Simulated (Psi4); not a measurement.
The aim was a calculation of hydrogen iodide (HI), singlet, geometry from GFN2-xTB (core potentials on I) with WB97X/def2-SV(P) (Psi4).

Here is a job for Psi4.
```
memory 2 MB

molecule {
0 1
  I    -0.00000000   -0.00000000   -0.02909860
  H     0.00000000    0.00000000    1.54222583
}

set basis def2-sv(p)

energy('wb97x')
print_variables()
```

What the program printed (banner, timings and long lists left out):

```
Traceback (most recent call last):
  File "psi4", line 357, in <module>
  File "site-packages/psi4/driver/inputparser.py", line 702, in process_input
  File "__init__.py", line 208, in sub
  File "site-packages/psi4/driver/inputparser.py", line 258, in process_memory_command
  File "site-packages/psi4/driver/p4util/util.py", line 215, in set_memory
psi4.driver.p4util.exceptions.ValidationError: set_memory(): Requested 1.91 MiB (2.0 MB); minimum 250 MiB (263 MB). Please, sir, I want some more.
```

Task: Diagnose this run.

Result: The memory is far too small. The program stops before any SCF cycle: `psi4.driver.p4util.exceptions.ValidationError: set_memory(): Requested 1.91 MiB (2.0 MB); minimum 250 MiB (263 MB). Please, sir, I want some more.`. Mend: memory 2 GB.
```diff
-memory 2 MB
+memory 2 GB
```
The mended run converges to -298.32888 Eh.
